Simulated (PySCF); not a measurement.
Highest occupied level (eV) of eight silicon and germanium compounds: PBE beside B3LYP, computed with PySCF for isolated molecules in the bases named; differences from unrounded values. The eight are the first of their class met in an unordered collection, after screening for sound electronic states; none was chosen by its value. Each molecule has one DFT geometry for both levels.

| molecule | basis | B3LYP | PBE | difference |
|---|---|---|---|---|
| C2H4FNOSi, SMILES O=C=N[SiH2]CF | def2-TZVP | -8.27 | -7.07 | 1.20 |
| BClH5NO2Si, SMILES OB(O)N[SiH2]Cl | def2-TZVP | -7.60 | … | … |
| C₃H₅ClOSi, SMILES [Si@H]1(C=COC1)Cl | def2-TZVP | -6.87 | -5.93 | 0.94 |
| CH7FOSi3, SMILES [SiH2]([C@H]1O[SiH2][SiH2]1)F | def2-TZVP | -7.47 | … | … |
| C₃H₅NOSi, SMILES C=C[SiH2]OC#N | def2-TZVP | -8.24 | -7.08 | 1.16 |
| N-methyl-N-silylmethanamine (C2H9NSi), SMILES CN(C)[SiH3] | def2-TZVP | -6.18 | … | … |
| C₄H₅FSi, SMILES C#C/C=C\[SiH2]F | def2-TZVP | -7.32 | -6.50 | 0.82 |
| C₂H₉ClSi₃, SMILES C1C[Si@H]([SiH2]Cl)[SiH2]1 | def2-TZVP | -7.23 | -6.37 | 0.86 |

Question: Some entries are withheld; supply them. (The exact figures need the calculation; the answer reports its results.)

Answer: 
- N-methyl-N-silylmethanamine (C2H9NSi), SMILES CN(C)[SiH3], PBE: -5.08
- N-methyl-N-silylmethanamine (C2H9NSi), SMILES CN(C)[SiH3], difference: 1.10
- BClH5NO2Si, SMILES OB(O)N[SiH2]Cl, PBE: -6.43
- BClH5NO2Si, SMILES OB(O)N[SiH2]Cl, difference: 1.17
- CH7FOSi3, SMILES [SiH2]([C@H]1O[SiH2][SiH2]1)F, PBE: -6.41
- CH7FOSi3, SMILES [SiH2]([C@H]1O[SiH2][SiH2]1)F, difference: 1.06

PBE lies below B3LYP in 0 and above it in 8 of the eight; the mean signed difference is 1.04 and the largest 1.20 eV.
